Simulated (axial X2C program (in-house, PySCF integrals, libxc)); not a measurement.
**Spin–orbit effects down a group: molecules with Li (ions), HF**

All values come from calculations with an in-house relativistic program for diatomic molecules, spin-free (one-electron X2C) or two-component (2c: spin–orbit coupling with atomic mean-field Coulomb and Gaunt terms, which also bring small scalar terms), in Dyall basis sets with cores contracted in-house; open shells are unrestricted.

Basis sets: Db dyall-cv3z, Li dyall-cv3z, Li dyall-v3z, Nb dyall-cv3z, Ta dyall-v3z, V dyall-cv3z.

```
molecule   spin-free state  Re (Å)  ωe (cm⁻¹)  De (eV)  2c state  Re 2c (Å)  ωe 2c (cm⁻¹)  De 2c (eV)
    LiV⁺  M_S = 5/2, Λ = 2   3.002      216.5      n/a   Ω = 1/2      3.002         216.4         n/a
   LiNb⁺  M_S = 5/2, Λ = 2   2.991      234.0     1.15   Ω = 1/2      2.991         233.9         n/a
   LiTa⁺  M_S = 3/2, Λ = 0   3.259      213.0     1.03   Ω = 3/2      3.175         204.7         n/a
   LiDb⁺  M_S = 3/2, Λ = 3   3.021      261.8     1.02   Ω = 3/2      3.033         255.7        1.12
```

Task: Work out the shifts from the spin-free to the two-component result.

Result: 

```tsv
molecule	2c state	ΔRe (Å)	Δωe (cm⁻¹)	ΔDe (eV)
LiV⁺	Ω = 1/2	0.000	-0.1	n/a
LiNb⁺	Ω = 1/2	0.000	-0.1	n/a
LiTa⁺	Ω = 3/2	other state	other state	n/a
LiDb⁺	Ω = 3/2	0.012	-6.1	0.10
```

Shifts of one unit in the last digit are rounding.

Fragments in 2c: V + Li+, Nb + Li+, Ta + Li+, Db + Li+. Each entry is the lowest single determinant of a limited PBE0 search at one distance. De goes to single-determinant-based atoms at the same level (for ions the charge split of lowest energy) and is withheld (n/a) where an atom does not fit its ground term or J level. Main or longest-lived isotopes. One determinant is a doubtful description, or other states lie close, for LiV⁺, LiNb⁺, LiTa⁺, LiDb⁺; these need not be ground states, and all values refer to the states named. With several unpaired electrons the Ω given is that of one determinant, not necessarily of the lowest component. The lowest determinant changes configuration between the Hamiltonians for LiTa⁺, so two states are compared there.

Run times: 8 timed runs behind this (inputs of 2 atoms) needed 1.4 to 27 s of wall time each (median 5.4 s), on one thread of various Arm Neoverse and Intel Xeon processors (where recorded). Some hosts were shared, so the times are rough.
